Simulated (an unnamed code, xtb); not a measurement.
One start relaxed at several levels (xtb for GFN2-xTB, else the unnamed code in def2-TZVP; the unnamed code runs restricted): C5H10, drawn as [CH]CCCC.

```xyz
15

C      0.5035     1.1703    -0.7159
C     -0.5288     0.0367    -0.6752
C      0.0043    -1.2207     0.0282
C      0.1617    -1.0318     1.5367
C     -0.0157     2.3379    -1.5404
H      1.4458     0.8075    -1.1786
H      0.7243     1.5332     0.3097
H     -1.4562     0.3860    -0.1699
H     -0.7971    -0.2404    -1.7186
H     -0.7141    -2.0511    -0.1452
H      0.9790    -1.5225    -0.4134
H      0.4395    -2.0007     2.0025
H      0.9646    -0.2991     1.7596
H     -0.7926    -0.6846     1.9868
H     -0.9181     2.7794    -1.0662
```
Charge 0, spin multiplicity 1.

Bonds are judged by distance (1.2 times the sum of covalent radii, 1.32 for bridging hydrogen, 1.5 where pieces are held stiffly; atoms across a flat four-ring of two O, N, S or halogen bridges, and doubly bridged s-block atoms, are not joined).

```
level        first stationary point  lowering from it (kcal/mol)  final structure  point group   C–C bonds (Å)   C–H bonds (Å)  lowest mode (cm⁻¹)  rough cost (core-s, shared machine)
-----------  ----------------------  ---------------------------  ---------------  -----------  --------------  --------------  ------------------  -----------------------------------
GFN2-xTB                    minimum                          0.0       same bonds           C1  1.445 to 1.530  1.088 to 1.112                  79                                    -
PBE0-D3(BJ)                 minimum                          0.0           C=CCCC           C1  1.325 to 1.529  1.084 to 1.097                  89                                 1000
```

GFN2-xTB: Another start of this set ends 81.9 kcal/mol lower at this level (CC1(C)CC1; C2v).
GFN2-xTB: The multiplicity was held at 1; other spin states were not compared, and one may lie lower.
PBE0-D3(BJ): Another start of this set ends 3.18 kcal/mol lower at this level (C=C(C)CC; C1).
